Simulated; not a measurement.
Problem. The neptunium ion Np73+, 20 electrons, occupied as [Ar] 3d2 (the NIST ground configuration). All-electron calculation, Dirac Kohn-Sham, relativistic LDA (MacDonald-Vosko exchange, VWN5 correlation), spin-unpolarised, spherical densities, finite nucleus; open shells fill j = l - 1/2 first; Fermi nuclear charge, rms radius 5.7436 fm. Program: a radial shooting solver on a logarithmic mesh with Libxc functionals.

Spin-orbit splittings of the eigenvalues, e(l+1/2) - e(l-1/2), with zeta = 2 splitting/(2l+1) and mean radii in bohr:

| shell | occ. | splitting (eV) | zeta (eV) | <r> j=l-1/2 | <r> j=l+1/2 |
|---|---|---|---|---|---|
| 2p | 6 | ? | ? | 0.04488 | 0.05496 |
| 3p | 6 | 1056 | 703.9 | 0.1289 | 0.1446 |
| 3d | 2 | 227.0 | 90.80 | 0.1231 | 0.1278 |

Estimate the 2p splitting.

Solution. 4025 eV (zeta = 2683 eV).

Time and hardware: the run behind this took 0.06 s of wall time on one thread (processor not recorded).
